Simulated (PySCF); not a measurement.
## EPR parameters of C6H8F

Compound: C6H8F (doublet state).
Z-matrix (Å and degrees, GFN2-xTB geometry), rows numbered from 1:
```
C 
C   1  1.3201
C   2  1.5081  1  125.49
C   3  1.5321  2  105.48  1   156.77
C   4  1.4849  3  102.79  2    24.35
F   5  1.3568  4  119.19  3  -167.32
C   5  1.4842  4  113.20  3   -19.08
H   1  1.0765  2  121.90  3   179.72
H   1  1.0766  2  121.71  3     0.07
H   3  1.0931  2  108.89  1   -85.18
H   3  1.0890  2  111.89  1    33.96
H   4  1.0997  3  111.18  2   -94.12
H   4  1.0932  3  112.85  2   145.94
H   7  1.0979  2  110.77  1    71.17
H   7  1.0971  2  112.39  1   -47.58
```

The hyperfine couplings belong to this conformer and change with its torsions.

As a line formula: `C=C1CC[C](F)C1` [radical].

Theory: UKS B3LYP, pcH-1 on C F H, non-relativistic, mean-field spin-orbit, GIAO in PySCF. Isolated species at its GFN2-xTB geometry (one conformer only). Couplings are sensitive to structure, and on GFN2-xTB geometries they can be far from those on DFT ones. No stability test was run, so a lower SCF solution isn't excluded.

| Item | Value |
| --- | --- |
| g1, g2, g3 | 2.00204, 2.00412, 2.00457 |
| g_iso | 2.00358 |
| Form of g | rhombic: the two nearest values differ by 18 % of g3 − g1 |
| ⟨S²⟩ | 0.7536 (exact 0.7500) |
| Basis functions | 255 |

Isotropic coupling and dipolar principal values T1 to T3, in 10⁻⁴ cm⁻¹ (1 × 10⁻⁴ cm⁻¹ = 2.998 MHz):

```json
{"atom": "C1", "isotope": "13C", "a_iso": "-0.1", "T1": "-0.5", "T2": "0.1", "T3": "0.4", "Mulliken spin population": "-0.01"}
{"atom": "C2", "isotope": "13C", "a_iso": "1.3", "T1": "-0.5", "T2": "-0.2", "T3": "0.7", "Mulliken spin population": "0.01"}
{"atom": "C3", "isotope": "13C", "a_iso": "-0.2", "T1": "-0.4", "T2": "-0.3", "T3": "0.7", "Mulliken spin population": "0.01"}
{"atom": "C4", "isotope": "13C", "a_iso": "-4.9", "T1": "-1.0", "T2": "-0.5", "T3": "1.4", "Mulliken spin population": "-0.07"}
{"atom": "C5", "isotope": "13C", "a_iso": "64.1", "T1": "-28.0", "T2": "-26.9", "T3": "54.9", "Mulliken spin population": "0.88"}
{"atom": "F6", "isotope": "19F", "a_iso": "57.4", "T1": "-76.7", "T2": "-64.2", "T3": "141.0", "Mulliken spin population": "0.06"}
{"atom": "C7", "isotope": "13C", "a_iso": "-6.1", "T1": "-1.1", "T2": "-0.3", "T3": "1.4", "Mulliken spin population": "-0.07"}
{"atom": "H8", "isotope": "1H", "a_iso": "0.4", "T1": "-0.4", "T2": "-0.3", "T3": "0.7", "Mulliken spin population": "0.00"}
{"atom": "H9", "isotope": "1H", "a_iso": "0.6", "T1": "-0.3", "T2": "-0.2", "T3": "0.5", "Mulliken spin population": "0.00"}
{"atom": "H10", "isotope": "1H", "a_iso": "-0.3", "T1": "-0.9", "T2": "-0.8", "T3": "1.8", "Mulliken spin population": "0.00"}
{"atom": "H11", "isotope": "1H", "a_iso": "-1.0", "T1": "-0.6", "T2": "-0.5", "T3": "1.1", "Mulliken spin population": "0.00"}
{"atom": "H12", "isotope": "1H", "a_iso": "36.9", "T1": "-1.6", "T2": "-1.0", "T3": "2.6", "Mulliken spin population": "0.06"}
{"atom": "H13", "isotope": "1H", "a_iso": "26.7", "T1": "-1.8", "T2": "-1.6", "T3": "3.5", "Mulliken spin population": "0.03"}
{"atom": "H14", "isotope": "1H", "a_iso": "38.7", "T1": "-2.0", "T2": "-1.6", "T3": "3.6", "Mulliken spin population": "0.04"}
{"atom": "H15", "isotope": "1H", "a_iso": "28.1", "T1": "-1.5", "T2": "-1.0", "T3": "2.5", "Mulliken spin population": "0.05"}
```

Largest spin populations (Mulliken): C5 (+0.88), C4 (-0.07), C7 (-0.07) and H12 (+0.06). C5 is the only atom above +0.15. The angles at C5 add up to 351.7°, so it is slightly pyramidal.

Axes: g2 points within 5° of the C5–F6 bond.

Under fast tumbling the dipolar parts average out, and these isotropic splittings remain: 1 × 19F (F6, I = 1/2, 2 lines) with 6.14 mT, 2 × 1H (H14/H15, I = 1/2, 3 lines) with 3.57 mT, 2 × 1H (H12/H13, I = 1/2, 3 lines) with 3.40 mT, 2 × 1H (H10/H11, I = 1/2, 3 lines) with 0.07 mT, 1 × 1H (H9, I = 1/2, 2 lines) with 0.06 mT and 1 × 1H (H8, I = 1/2, 2 lines) with 0.04 mT.

Means are taken over nuclei equivalent by connectivity, which assumes that they swap fast. The 1H value of +100.1 MHz is a mean of couplings from 84.2 to 115.9 MHz in this one geometry, not an average over conformers. The 1H value of +95.3 MHz is a mean of couplings from 80.1 to 110.5 MHz in this one geometry, not an average over conformers.

The 13C coupling of C5 (192.2 MHz) shows only in satellite lines or after enrichment, since that isotope makes up about 1.07 % of natural carbon.

The spin density at the nucleus, in bohr⁻³, is negative for C7 (-0.0162) and C4 (-0.0131), for instance. A restricted open-shell determinant has no negative spin density anywhere; here it arises because α and β orbitals differ (spin polarisation).

Time and hardware: the PySCF run behind this (15 atoms in its input) needed 95 s of wall time on one thread of AMD EPYC, with a peak memory of 0.97 GiB. The host was shared, so the time is rough.
